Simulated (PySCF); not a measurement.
Someone meant to run M06/cc-pVTZ run with PySCF on HS2, charge -1, singlet, geometry from GFN2-xTB (a state made from the parent by changing its charge) (in this run its highest filled SCF level lies above zero, so its values depend strongly on the basis, on diffuse functions most of all).

Here is a job for PySCF.
```python
from pyscf import gto, scf, dft

mol = gto.Mole()
mol.atom = '''
    S     0.948766   -0.464055   -0.020366
    S    -0.842986    0.498437    0.018662
    H    -1.692474   -0.550123    0.027260
'''
mol.basis = 'cc-pvtz'
mol.charge = -1
mol.spin = 0
mol.verbose = 5
mol.build()

mf = dft.RKS(mol)
mf.func = 'm06'
mf.kernel()
```

Output, abridged:

```
PySCF version 2.14.0

[INPUT] verbose = 5
[INPUT] max_memory = 4000
[INPUT] num. atoms = 3
[INPUT] num. electrons = 34
[INPUT] charge = -1
[INPUT] spin (= nelec alpha-beta = 2S) = 0
[INPUT] symmetry False subgroup None
[INPUT] Mole.unit = angstrom
[INPUT] Symbol           X                Y                Z      unit          X                Y                Z       unit  Magmom
[...]
[INPUT] ---------------- BASIS SET ----------------
[INPUT] l, kappa, [nprim/nctr], expnt,             c_1 c_2 ...
[INPUT] H
[...]
                                5.095             0.045308
                                1.159             0.202822
[...]
[INPUT] S
[...]
                                56050             0.000420855 -0.000116198 3.3714e-05
                                12760             0.00220698 -0.000611583 0.000177674
                                3615              0.00919258 -0.0025537 0.000741116
                                1183              0.0321123 -0.00908708 0.00264591
                                428.8             0.0946683 -0.0277045 0.00807487
                                167.8             0.22363 -0.072002 0.0212276
                                69.47             0.374393 -0.146439 0.0438323
                                29.84             0.329108 -0.19515 0.0612716
                                12.72             0.0847038 0.00819193 -0.0036151
                                5.244             0.000440851 0.516601 -0.20451
                                2.219             0.00164827 0.542178 -0.381871
                                0.349             0.000301306 -0.00918072 0.714147
[...]
                                135.8             0.0192796 -0.00493882
                                43.19             0.0885401 -0.0232647
                                15.87             0.254654 -0.0685195
                                6.208             0.433984 -0.123896
                                2.483             0.354953 -0.0969499
                                0.3229            -0.00502977 0.569394
[...]
nuclear repulsion = 76.0707286970397
number of shells = 24
number of NR pGTOs = 134
number of NR cGTOs = 82
basis = cc-pvtz
ecp = {}

******** <class 'pyscf.dft.rks.RKS'> ********
method = RKS
initial guess = minao
damping factor = 0
level_shift factor = 0
DIIS = <class 'pyscf.scf.diis.CDIIS'>
diis_start_cycle = 1
diis_space = 8
diis_damp = 0
SCF conv_tol = 1e-09
SCF conv_tol_grad = None
SCF max_cycles = 50
[...]
  1.62902965e+00  1.68362687e+00  1.68550925e+00  1.73498762e+00
  1.73600913e+00  1.74663901e+00  1.77370295e+00  1.77774372e+00
  1.80140564e+00  1.82369034e+00  1.83441602e+00  1.86560043e+00
  1.87108881e+00  1.94444981e+00  2.00054066e+00  2.03361330e+00
  2.04392708e+00  2.07639504e+00  2.08293908e+00  2.09419304e+00
  2.10426876e+00  2.16087344e+00  2.44522197e+00  2.46910659e+00
  2.54267293e+00  2.59033286e+00  2.78660372e+00  3.21272625e+00
  3.42354986e+00  3.43983416e+00  3.70053095e+00  3.74868432e+00
  3.85320556e+00  4.11306642e+00  4.14712500e+00  4.23433594e+00
  4.43605189e+00  5.53943412e+00]
nelec by numeric integration = 33.999998014384886
E1 = -1260.2701327038408  E2 = 389.87801731367097  Ecoul = 439.03724219568636  Exc = -49.15922488201542
cycle= 10 E= -794.32138669313  delta_E= -3.9e-10  |g|= 6.65e-06  |ddm|= 5.22e-05
[...]
  mo_energy =
[-8.75420232e+01 -8.74689725e+01 -7.43995013e+00 -7.36865399e+00
 -5.49789370e+00 -5.49390550e+00 -5.48651790e+00 -5.42983088e+00
 -5.41778341e+00 -5.41651369e+00 -4.85859654e-01 -3.22924656e-01
 -1.61597283e-01 -8.90516880e-02 -5.38810198e-02  3.15202199e-02
  6.35640251e-02  1.64635684e-01  1.76861877e-01  3.50684705e-01
  3.94257129e-01  4.08154442e-01  4.30884787e-01  4.42522722e-01
  4.70741859e-01  4.79117842e-01  4.94329010e-01  4.95044994e-01
  5.11269444e-01  5.62831974e-01  5.98929025e-01  6.12866200e-01
  6.79212244e-01  7.71417960e-01  7.79014465e-01  8.09388368e-01
  8.42951070e-01  9.91807361e-01  1.03162076e+00  1.08060042e+00
  1.33557984e+00  1.57021587e+00  1.59353072e+00  1.61413643e+00
  1.62902975e+00  1.68362694e+00  1.68550988e+00  1.73498750e+00
  1.73600778e+00  1.74663824e+00  1.77370301e+00  1.77774361e+00
  1.80140550e+00  1.82368990e+00  1.83441644e+00  1.86559922e+00
  1.87108757e+00  1.94445114e+00  2.00054188e+00  2.03361376e+00
  2.04392703e+00  2.07639464e+00  2.08293985e+00  2.09419202e+00
  2.10426791e+00  2.16087373e+00  2.44522215e+00  2.46910657e+00
  2.54267447e+00  2.59033273e+00  2.78660424e+00  3.21272627e+00
  3.42355046e+00  3.43983466e+00  3.70053128e+00  3.74868496e+00
  3.85320621e+00  4.11306721e+00  4.14712571e+00  4.23433578e+00
  4.43605263e+00  5.53943517e+00]
nelec by numeric integration = 33.99999801438439
E1 = -1260.2701343157269  E2 = 389.87801892555683  Ecoul = 439.03724335793214  Exc = -49.15922443237531
Extra cycle  E= -794.32138669313  delta_E= -2.27e-13  |g|= 7.85e-06  |ddm|= 1.31e-05
converged SCF energy = -794.32138669313
```

Question: What went wrong, and how is it mended?

Answer: The functional was set on a name that is no attribute, so the default LDA ran. The run ends without an error, but with the wrong result: -794.32139 Eh against -797.01981 Eh for the correct input (2.70 Eh). Signs: functional in use LDA,VWN in place of m06. Mend: mf.xc.
```diff
 mf = dft.RKS(mol)
-mf.func = 'm06'
+mf.xc = 'm06'
 mf.kernel()
```
